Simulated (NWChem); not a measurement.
Molecule: C$_{5}$H$_{5}$Tl; SMILES of its parts [Tl+].c1cc[cH-]c1

```xyz
11

Tl     0.0000     0.0000    -0.7437
C     -1.2071     0.0000     1.7152
C     -0.3730     1.1480     1.7152
C      0.9765     0.7095     1.7152
C      0.9765    -0.7095     1.7152
C     -0.3730    -1.1480     1.7152
H     -2.2969     0.0000     1.7562
H     -0.7098     2.1844     1.7562
H      1.8582     1.3501     1.7562
H      1.8582    -1.3501     1.7562
H     -0.7098    -2.1844     1.7562
```
Atoms are numbered in this order, from 1.

All runs: NWChem. Medium grid unless said otherwise, to which SCAN and Minnesota functionals are sensitive. Geometry: optimised at PBE0/def2-SVP. No frequency run checked for a minimum. def2 effective core potentials on Tl; no spin-orbit coupling. Hybrids' shares of exact exchange are those that their runs print; pure functionals count as 0. The functionals differ in more than this share.

| row | share of exact exchange | highest occupied level (eV) |
|---|---|---|
| PBE/def2-SVP | 0.00 | -5.27 |
| OLYP/def2-SVP | 0.00 | -5.03 |
| B3LYP/def2-SVP | 0.20 | -5.96 |
| M06/def2-SVP | 0.27 | withheld |
| M06-2X/def2-SVP | 0.54 | -7.12 |

**Question.** Fit a straight line of the last column on the one before it, predict the withheld value, and compare with the run.

**Answer.** 
1. Means of the 4 shown rows: x = 0.185, y = -5.845. Slope Σ(x − x̄)(y − ȳ)/Σ(x − x̄)² = -0.7115/0.1947 = -3.654; intercept -5.169.
2. The shown rows scatter about the line by 0.092 (root mean square); the largest residual is +0.14, at OLYP/def2-SVP.
3. At x = 0.27 (M06/def2-SVP; inside the shown range) the line gives -6.16.
4. The run gives -6.23, -0.07 from the line, 0.8 times the scatter.
